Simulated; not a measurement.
Species: Ta+. Configuration: [Xe] 4f14 5d3 6s1 (the NIST ground configuration). All-electron calculation, Dirac Kohn-Sham, B86b exchange with PBE correlation, spin-unpolarised, spherical densities, point nucleus; open shells are shared between the two j in proportion to 2j + 1. Program: a radial shooting solver on a logarithmic mesh with Libxc functionals.

Unscreened Slater integrals over Kohn-Sham orbitals (hartree). Large and small components are both included. Empty in this configuration: 6p1/2.

integral             value
F0(5d5/2,5d5/2)    0.42625
F2(5d5/2,5d5/2)    0.21388
F4(5d5/2,5d5/2)    0.13844
F0(5d5/2,5d3/2)    0.43398
F2(5d5/2,5d3/2)    0.21781
G2(5d5/2,5d3/2)    0.21762
G4(5d5/2,5d3/2)    0.14096
F0(5d5/2,6s1/2)    0.33414
G2(5d5/2,6s1/2)    0.10767
F0(5d5/2,4f7/2)    0.56404
F2(5d5/2,4f7/2)    0.11932
F4(5d5/2,4f7/2)   0.054823
G1(5d5/2,4f7/2)   0.048181
G3(5d5/2,4f7/2)   0.040091
G5(5d5/2,4f7/2)   0.030761
F0(5d5/2,6p1/2)    0.28182
G3(5d5/2,6p1/2)   0.054780
F0(5d3/2,5d3/2)    0.44216
F2(5d3/2,5d3/2)    0.22231
F0(5d3/2,6s1/2)    0.33729
G2(5d3/2,6s1/2)    0.10208
F0(5d3/2,4f7/2)    0.58294
F2(5d3/2,4f7/2)    0.12810
G3(5d3/2,4f7/2)   0.044183
G5(5d3/2,4f7/2)   0.033807
F0(5d3/2,6p1/2)    0.28363
G1(5d3/2,6p1/2)   0.071171
F0(6s1/2,6s1/2)    0.29368
F0(6s1/2,4f7/2)    0.38477
G3(6s1/2,4f7/2)   0.011740
F0(6s1/2,6p1/2)    0.25882
G1(6s1/2,6p1/2)    0.16601
F0(4f7/2,4f7/2)     1.4387
F2(4f7/2,4f7/2)    0.68763
F4(4f7/2,4f7/2)    0.43223
F6(4f7/2,4f7/2)    0.31119
F0(4f7/2,6p1/2)    0.31147
G4(4f7/2,6p1/2)  0.0070771
F0(6p1/2,6p1/2)    0.23551

Run time: the calculation behind this needed 0.25 s on one thread (processor not recorded).
